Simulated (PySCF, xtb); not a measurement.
Al(H)2(OH)(SH2) (AlH₅OS), SMILES S.[AlH2][OH] (of its parts, which are bonded in the computed structure), neutral, multiplicity 1.

GFN2-xTB (xtb) at its own geometry gives an orbital gap of 4.03 eV and a dipole moment of 3.43 D.

Geometry: PBE-D3(BJ)/def2-TZVP.

### Question
What does ωB97X/def2-TZVPD (PySCF) give? (The exact figures need the calculation; the answer reports its results.)

### Answer
gap 11.23 eV (levels -10.20 and 1.02 eV), dipole 3.15 D.
